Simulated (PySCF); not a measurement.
Question: What does the PBE0-D3(BJ)/def2-SVP structure of Ag(CO)(CF3), `[O+]#[C-]->[Ag][C](F)(F)F` look like in three dimensions? (Singlet state.)

Answer: 
```xyz
7
C2AgF3O angstrom
Ag    -0.0112    0.0102    0.6854
C     -0.0360    0.0852    2.7405
O     -0.0476    0.1273    3.8642
C      0.0176   -0.0468   -1.4214
F     -1.0970   -0.5921   -1.9612
F      1.0487   -0.7643   -1.9254
F      0.1255    1.1805   -1.9821
```

Any rigid rotation of these coordinates is as good. Atoms count from 1 in this order. All 3 C–F bonds measure 1.353 to 1.354 Å. The 2 Ag–C bonds span 2.057 Å (Ag1–C2) to 2.108 Å (Ag1–C4), a spread of 0.051 Å. Ag1 (silver bonded to 2 C) is linear (angle 179.4°).

Bonds between heavy atoms (Å): Ag1–C2 2.057, Ag1–C4 2.108, C2–O3 1.124, C4–F5 1.353, C4–F6 1.353, C4–F7 1.354.

Computed with PySCF 2.14.0, PBE0-D3(BJ)/def2-SVP geometry optimisation, gas phase, def2 core potentials past Kr.

Point group: C3v (tolerance 0.08 Å). Stationary, but not proved a minimum.

The PBE0-D3(BJ)/def2-SVP geometry optimisation behind this (7 atoms in its input) needed 49 s of wall time on one thread (processor not recorded).
